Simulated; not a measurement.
Consider the formal exchange of groups at the Si–Si bond: `C[Si@H](O)[Si@H](O)F` + `OC(F)F` → `O[C@@H](F)[Si@H](O)F` + `C[SiH](O)F`.

Isolated molecules relaxed with PBE0-D4/def2-TZVP; ΔE leaves out vibrations. CBS: MP2 limit from def2 TZ/QZ plus the TZ coupled-cluster correction, frozen cores. DFT in def2-TZVPP. B3LYP here is the variant with VWN-RPA as its local correlation; programs differ in this. One conformer a species, not always the lowest.

`C[Si@H](O)[Si@H](O)F`:

```xyz
13

C     1.110   -0.947   -1.568
Si    0.674    0.415   -0.381
O     1.729    0.364    0.893
Si   -1.475    0.217    0.556
O    -1.222    0.720    2.104
F    -1.983   -1.308    0.561
H     0.984   -1.927   -1.103
H     0.475   -0.901   -2.456
H     2.151   -0.848   -1.889
H     0.754    1.731   -1.084
H     1.376    0.658    1.736
H    -2.598    0.981   -0.055
H    -1.973    0.847    2.686
```

`OC(F)F`:

```xyz
6

O     0.084    0.900   -0.607
C     0.205   -0.153    0.223
F     0.093   -1.326   -0.447
F    -0.780   -0.166    1.153
H    -0.776    0.855   -1.044
H     1.174   -0.111    0.721
```

`O[C@@H](F)[Si@H](O)F`:

```xyz
10

O    -0.658   -1.629   -0.229
C    -0.810   -0.451    0.479
F    -0.821   -0.709    1.849
Si    0.595    0.774    0.096
O     0.401    1.443   -1.373
F     1.895   -0.162    0.129
H     0.247   -1.945   -0.118
H    -1.804   -0.070    0.225
H     0.766    1.872    1.061
H     0.190    0.878   -2.119
```

`C[SiH](O)F`:

Z-matrix (Å, degrees):
```
C
Si 1 1.851
H 1 1.093 2 110.5
H 1 1.093 2 110.6 3 -119.8
H 1 1.093 2 111.4 3 119.7
O 2 1.634 1 113.2 3 179.7
F 2 1.601 1 107.2 3 -59.2
H 2 1.477 1 113.7 3 59.6
H 6 0.958 2 119.0 1 51.4
```

Question: Is it downhill or uphill in electronic energy at CCSD(T)/CBS, and by how much? (Best estimate.)

Answer: The calculation gave: Downhill: ΔE = -42.2 kcal/mol.

Question: What do these levels give: r2SCAN-D4, B3LYP-D4, r2SCANh-D4, ωB97M-V, B2PLYP, PBE, r2SCAN, MP2/def2-SVP, MP2/def2-TZVPP, MP2/def2-QZVPP, SCS-MP2/def2-QZVPP, CCSD/CBS(def2)? (Best estimate.)

Answer: Computed: r2SCAN-D4 -39.1, B3LYP-D4 -39.8, r2SCANh-D4 -39.1, ωB97M-V -41.1, B2PLYP -41.5, PBE -35.6, r2SCAN -39.3, MP2/def2-SVP -35.2, MP2/def2-TZVPP -42.8, MP2/def2-QZVPP -44.0, SCS-MP2/def2-QZVPP -43.8, CCSD/CBS(def2) -42.6 kcal/mol.

Question: What do rigid-rotor, harmonic-oscillator terms from PBE0-D4/def2-TZVP frequencies (298.15 K, 1 bar) make of the CCSD(T)/CBS value? (Best estimate.)

Answer: the program gave: ΔZPE = 0.0 kcal/mol, ΔH = -42.3 kcal/mol, ΔS = -10 J/(mol·K), ΔG = -41.6 kcal/mol. Modes under 50 cm⁻¹ make the entropy rough.

Largest T1 diagnostic among the species: 0.012.

From BLYP to BHLYP (50 % exact exchange), in def2-TZVPP and without D4, ΔE moves by −1.5 kcal/mol. Leaving LDA and LC-ωPBE aside and taking each functional with its dispersion term where it has one, the values, not all of them listed here, spread over 6.3 kcal/mol, from B2PLYP to PBE-D4.

Wall times of runs on species here (6 to 13 atoms): PBE-D4/def2-TZVPP single point (4 runs), 1.4 to 7.5 s each on 2 to 4 threads; r2SCANh-D4/def2-TZVPP single point (4 runs), 2.2 to 14 s each on 2 to 4 threads; r2SCAN-D4/def2-TZVPP single point (4 runs), 2.4 to 10 s each on 2 to 4 threads; B97M-V/def2-TZVPP single point (4 runs), 3.9 to 16 s each on 2 to 4 threads; PBE0-D4/def2-TZVP relaxation (4 runs), 12 to 42 s each on 2 to 4 threads, plus one NVIDIA H100 GPU for one of the runs; PBE0-D4/def2-TZVP vibrational analysis (4 runs), 39 s to 2.7 min each on 2 to 4 threads, plus one NVIDIA H100 GPU for one of the runs. The processor was Arm Neoverse V1 (where recorded). Some hosts and some GPUs were shared, and the program was a development build.
